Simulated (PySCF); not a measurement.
Members of one series of related molecules.

All values: PBE0/pcSseg-1 (PySCF) at GFN2-xTB geometries, gas phase, one conformer each.

(1) Rank by the highest IAO charge on any atom, lowest value first.
A. `[SiH2]([Si@H](P([SiH3])[SiH3])F)C[SiH3]`
B. `F[Si@H](CC[SiH3])N([SiH3])[SiH3]`
C. `[SiH3]CC[SiH2]P([SiH3])[SiH3]`
D. `C(CC)[Si@@H](F)P([SiH3])[SiH3]`
E. `F[Si@]1(P([SiH3])[SiH3])CC[SiH2]1`

(2) Rank by HOMO energy, highest first.
A. `P([SiH2]CC[SiH3])([SiH3])[SiH3]`
B. `F[Si@@H](CC[SiH3])P([SiH3])[SiH3]`
C. `F[Si@H](CC[SiH3])N([SiH3])[SiH3]`

(3) Rank by LUMO energy, highest first.
A. `F[Si@@H](/C=C/[SiH3])P([SiH3])[SiH3]`
B. `F[Si@H](CC[SiH3])N([SiH3])[SiH3]`
C. `F[Si@]1(P([SiH3])[SiH3])CC[SiH2]1`
D. `F[Si@@H](CC[SiH3])P([SiH3])[SiH3]`
E. `[SiH3]CC[Si@@H](Cl)P([SiH3])[SiH3]`
F. `F[Si@H](C[SiH2][SiH3])P([SiH3])[SiH3]`

Results:

(1) C (+0.604 e), A (+0.759 e), E (+0.873 e), D (+1.040 e), B (+1.272 e).

(2) A (-7.04 eV), B (-7.33 eV), C (-7.79 eV).

(3) B (-0.10 eV), E (-0.31 eV), D (-0.48 eV), F (-0.60 eV), C (-1.04 eV), A (-1.38 eV).

All values together:

```tsv
SMILES	change	formula	μ (D)	HOMO (eV)	LUMO (eV)	lowest IAO charge (e)	highest IAO charge (e)	lowest Hirshfeld charge (e)	highest Hirshfeld charge (e)
F[Si@@H](CC[SiH3])P([SiH3])[SiH3]	parent	C2H14FPSi4	2.28	-7.33	-0.48	-0.548 (C)	+1.027 (Si)	-0.202 (F)	+0.376 (Si)
F[Si@]1(P([SiH3])[SiH3])CC[SiH2]1	ring closed by a new Si-Si bond	C2H12FPSi4	1.95	-7.09	-1.04	-0.545 (C)	+0.873 (Si)	-0.210 (F)	+0.305 (Si)
F[Si@H]([SiH2]C[SiH3])P([SiH3])[SiH3]	C replaced by Si	CH14FPSi5	2.03	-7.22	-1.19	-0.805 (C)	+0.759 (Si)	-0.242 (C)	+0.308 (Si)
F[Si@@H](/C=C/[SiH3])P([SiH3])[SiH3]	C-C bond made double	C2H12FPSi4	1.78	-7.33	-1.38	-0.537 (F)	+1.036 (Si)	-0.207 (F)	+0.371 (Si)
[SiH3]CC[Si@@H](Cl)P([SiH3])[SiH3]	F replaced by Cl	C2H14ClPSi4	1.73	-7.23	-0.31	-0.527 (C)	+0.759 (Si)	-0.158 (C)	+0.319 (Si)
F[Si@H](CC[SiH3])N([SiH3])[SiH3]	P replaced by N	C2H14FNSi4	1.56	-7.79	-0.10	-1.040 (N)	+1.272 (Si)	-0.343 (N)	+0.449 (Si)
[SiH3]CC[SiH2]P([SiH3])[SiH3]	terminal F group replaced by H	C2H15PSi4	0.91	-7.04	-0.10	-0.523 (C)	+0.604 (Si)	-0.157 (C)	+0.314 (Si)
F[Si@H](C[SiH2][SiH3])P([SiH3])[SiH3]	C replaced by Si	CH14FPSi5	1.87	-7.33	-0.60	-0.830 (C)	+1.037 (Si)	-0.250 (C)	+0.369 (Si)
CCC[Si@@H](F)P([SiH3])[SiH3]	Si replaced by C	C3H14FPSi3	1.93	-7.24	-0.38	-0.552 (C)	+1.040 (Si)	-0.206 (F)	+0.376 (Si)
```

Conformers: `[F:1][Si@@H:2]([CH2:3][CH2:4][SiH3:5])[P:6]([SiH3:7])[SiH3:8]` with F1–Si2–C3–C4 86°, Si2–C3–C4–Si5 -70°, F1–Si2–P6–Si7 168°; `[F:1][Si@:2]1([P:3]([SiH3:4])[SiH3:5])[CH2:6][CH2:7][SiH2:8]1` with F1–Si2–P3–Si4 171°, F1–Si2–C6–C7 -100°, Si2–C6–C7–Si8 -11°, C6–C7–Si8–Si2 9°, F1–Si2–Si8–C7 98°; `[F:1][Si@H:2]([SiH2:3][CH2:4][SiH3:5])[P:6]([SiH3:7])[SiH3:8]` with F1–Si2–Si3–C4 -91°, Si2–Si3–C4–Si5 64°, F1–Si2–P6–Si7 -60°; `[F:1][Si@@H:2](/[CH:3]=[CH:4]/[SiH3:5])[P:6]([SiH3:7])[SiH3:8]` with F1–Si2–C3–C4 119°, F1–Si2–P6–Si7 56°; `[SiH3:1][CH2:2][CH2:3][Si@@H:4]([Cl:5])[P:6]([SiH3:7])[SiH3:8]` with Si1–C2–C3–Si4 180°, C2–C3–Si4–Cl5 58°, C3–Si4–P6–Si7 173°; `[F:1][Si@H:2]([CH2:3][CH2:4][SiH3:5])[N:6]([SiH3:7])[SiH3:8]` with F1–Si2–C3–C4 -150°, Si2–C3–C4–Si5 -67°, F1–Si2–N6–Si7 -121°; `[SiH3:1][CH2:2][CH2:3][SiH2:4][P:5]([SiH3:6])[SiH3:7]` with Si1–C2–C3–Si4 -172°, C2–C3–Si4–P5 47°, C3–Si4–P5–Si6 58°; `[F:1][Si@H:2]([CH2:3][SiH2:4][SiH3:5])[P:6]([SiH3:7])[SiH3:8]` with F1–Si2–C3–Si4 61°, Si2–C3–Si4–Si5 -64°, F1–Si2–P6–Si7 -63°; `[CH3:1][CH2:2][CH2:3][Si@@H:4]([F:5])[P:6]([SiH3:7])[SiH3:8]` with C1–C2–C3–Si4 -179°, C2–C3–Si4–F5 63°, C3–Si4–P6–Si7 76°.

Give the shifts from the parent, `F[Si@@H](CC[SiH3])P([SiH3])[SiH3]`.

```csv
SMILES,change in μ (D),change in HOMO (eV),change in LUMO (eV)
F[Si@]1(P([SiH3])[SiH3])CC[SiH2]1,-0.33,+0.24,-0.56
F[Si@H]([SiH2]C[SiH3])P([SiH3])[SiH3],-0.25,+0.11,-0.71
F[Si@@H](/C=C/[SiH3])P([SiH3])[SiH3],-0.50,0.00,-0.90
[SiH3]CC[Si@@H](Cl)P([SiH3])[SiH3],-0.55,+0.10,+0.17
F[Si@H](CC[SiH3])N([SiH3])[SiH3],-0.72,-0.46,+0.38
[SiH3]CC[SiH2]P([SiH3])[SiH3],-1.37,+0.29,+0.38
F[Si@H](C[SiH2][SiH3])P([SiH3])[SiH3],-0.41,0.00,-0.12
CCC[Si@@H](F)P([SiH3])[SiH3],-0.35,+0.09,+0.10
```

Time and hardware: 9 timed runs behind this (PBE0/pcSseg-1 NMR shielding; inputs of 20 to 22 atoms) needed 94 s to 2.4 min of wall time each (median 1.8 min), on one thread of Arm Neoverse N1. The hosts were shared with other jobs.
